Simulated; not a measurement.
A set of 12 reactions (hydrolysis), with CCSD(T)/CBS values in kJ/mol:

```csv
reaction,ΔE
`O=BCl` + H₂O → `O=BO` + HCl,-24.8
`[F][Ge]([F])([F])[I]` + H₂O → `[OH][Ge]([F])([F])[F]` + HI,37.3
`[NH2][GeH]([OH])[CH2]F` + H₂O → `[OH][GeH]([OH])[CH2]F` + NH₃,-23.0
`BNC(C)O` + H₂O → `CC(O)O` + `BN`,9.2
`[CH3][Ga]([NH2])[NH2]` + H₂O → `[CH3][Ga]([NH2])[OH]` + NH₃,-22.7
`CC(C)OB(S)Cl` + H₂O → `CC(C)OB(O)Cl` + H₂S,-56.3
`CO[CH2][AlH][F]` + H₂O → `CO[CH2][AlH][OH]` + H–F,49.5
`[CH3][GeH]([F])[NH]C(C)(C)C` + H₂O → `[CH3][GeH]([OH])[F]` + `CC(C)(C)N`,-16.5
`[CH3][Al]([CH3])[OH]` + H₂O → `[CH3][Al]([OH])[OH]` + CH₄,-144.1
`B[Si](F)(F)[SiH3]` + H₂O → `B[Si](O)(F)[SiH3]` + H–F,39.1
`C[SiH](F)[SiH2]O` + H₂O → `O[SiH2][SiH](O)F` + CH₄,-108.8
`C=C(F)/C=C/F` + H₂O → `O/C=C\F` + `C=CF`,69.3
```

Program: an electronic-structure code. Geometries: PBE0-D4/def2-TZVP. ΔE: electronic, gas phase. CBS: MP2 limit from def2 TZ/QZ plus the TZ coupled-cluster correction, frozen cores. Small cases extrapolate CCSD(T) itself. Double bonds are as drawn, so ΔE can hold a change between cis and trans. Functionals use def2-TZVPP. B3LYP here is the variant with VWN-RPA as its local correlation; programs differ in this. def2 core potentials past Kr. For Ga, Ge, I outer-core shells are correlated without core-valence functions, which leaves a few kJ/mol of doubt a bond. Scalar relativity is left out up to krypton. One conformer a species, not always the lowest.

Q: Give the mean, mean absolute and largest difference (level minus CCSD(T)/CBS, kJ/mol) for: PBE-D4, r2SCAN-D4, PBE0-D4, ωB97M-V, r2SCAN, PBE0, B3LYP, HF/def2-TZVPP, SCS-MP2/def2-TZVPP, CCSD/def2-TZVPP, CCSD(T)/def2-TZVPP, MP2/def2-QZVPP, HF/CBS(def2), MP2/CBS(def2). (Best estimate.)

A: the program gave:
```tsv
level	mean	mean absolute	largest
PBE-D4	-0.4	4.8	7.9
r2SCAN-D4	-4.4	4.5	-10.5
PBE0-D4	-0.8	3.3	-6.1
ωB97M-V	-4.2	4.3	-8.4
r2SCAN	-5.1	5.5	-14.0
PBE0	-2.9	4.5	-14.2
B3LYP	-7.9	9.4	-21.8
HF/def2-TZVPP	-13.2	15.5	-27.5
SCS-MP2/def2-TZVPP	-4.4	4.5	-11.5
CCSD/def2-TZVPP	-4.9	4.9	-14.6
CCSD(T)/def2-TZVPP	-3.6	3.6	-12.7
MP2/def2-QZVPP	0.8	2.8	7.7
HF/CBS(def2)	-12.9	15.9	-28.3
MP2/CBS(def2)	2.3	3.5	8.6
```

The largest T1 diagnostic in the set is 0.016, for `O=BCl` (customary mark 0.02).

CCSD(T)/CBS is a level of theory with its own doubt, and the functionals carry their triple-zeta basis error, so these figures describe this set and don't rank the functionals.

Wall-clock times of runs on species here (2 to 22 atoms): PBE-D4/def2-TZVPP single point (34 runs), 0.2 to 7 s each on 2 to 6 threads, plus one NVIDIA H100 GPU for 3 of the runs; B97M-V/def2-TZVPP single point (28 runs), 0.45 to 21 s each on 2 to 6 threads, plus one NVIDIA H100 GPU for one of the runs; MP2/def2-QZVPP single point (24 runs), 5.5 to 74 s each on 2 to 6 threads, plus one NVIDIA H100 GPU for 3 of the runs; CCSD(T)/def2-TZVPP single point (34 runs), 0.25 s to 10 min each on 2 to 6 threads, plus one NVIDIA H100 GPU for 3 of the runs. They ran on various AMD EPYC, Arm Neoverse and Intel Xeon processors (where recorded). Some hosts and some GPUs were shared, so the times are rough. The program was a development build.
